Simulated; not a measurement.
The numbers below are computed, except where a source is named.
Correlation energies from several functionals, in hartree. Species: La3+ [Xe]; Rg [Rn] 5f14 6d10 7s1; Mo [Kr] 4d5 5s1; B+ [He] 2s2. Level of theory: non-relativistic Kohn-Sham, PBE, spin-polarised, spherical densities, point nucleus (a radial shooting solver on a logarithmic mesh with Libxc functionals). Every spin shell is full or empty, so the densities are truly spherical. Functionals are evaluated on that one density, not self-consistently.

functional     La3+       Rg       Mo         B+
PW92        -5.3514  -12.087  -3.8153   -0.25217
PZ          -5.3522  -12.103  -3.8080   -0.25197
Wigner      -2.9084  -6.0209  -2.0736   -0.19358
Chachiyo    -5.2848  -11.967  -3.7593   -0.24653
LYP         -2.8131  -6.1981  -2.0000   -0.10693
P86         -3.4055  -8.2115  -2.3625   -0.10104
PW91        -3.2447  -7.8488  -2.2553   -0.10277
AM05        -4.9964  -11.469  -3.5428   -0.22108
OP (B88)    -2.7422  -6.1180  -1.9303   -0.11254
B95         -3.7037  -9.1889  -2.5043   -0.10625
Tao-Mo      -2.9057  -7.2214  -1.9983  -0.070574

Timing: 4 timed runs behind this took 0.14 to 0.6 s of wall time each, on one thread (processor not recorded).
